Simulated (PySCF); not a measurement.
AsF2H4In, neutral, multiplicity 1. Atoms are numbered in the order given.

```xyz
8

In     0.5532     0.8850     0.2211
H      2.1558     1.2228    -0.2567
F     -0.0437     0.7238     2.0925
F     -1.0488     1.2645    -0.8950
As    -0.5023    -1.6899    -0.5724
H     -0.7609    -1.8337    -2.0567
H     -1.9421    -1.7410    -0.1173
H     -0.1515    -3.1422    -0.2938
```

Geometry optimised at B3LYP-D3(BJ)/def2-SVP. The structure was generated by enumeration; whether it is a known compound was not checked. The def2 effective core potentials stand for the cores of In; spin–orbit coupling is left out.

The numbers are results of CAM-B3LYP/def2-TZVP (PySCF), not measurements.

ESP charges are fitted to the potential on shells at 1.4 to 2.0 van der Waals radii. Atomic charges (e):

```tsv
atom	ESP fit	Mulliken
In1	[?]	0.94
H2	[?]	-0.06
F3	-0.48	-0.51
F4	-0.48	-0.53
As5	-0.07	-0.10
H6	[?]	0.09
H7	[?]	0.10
H8	[?]	0.07
```

Q: Fill in the missing entries. (Estimate from the structure and the level; the computed values follow.)

A: 
- In1, ESP fit: 0.96
- H2, ESP fit: -0.19
- H6, ESP fit: 0.07
- H7, ESP fit: 0.11
- H8, ESP fit: 0.06
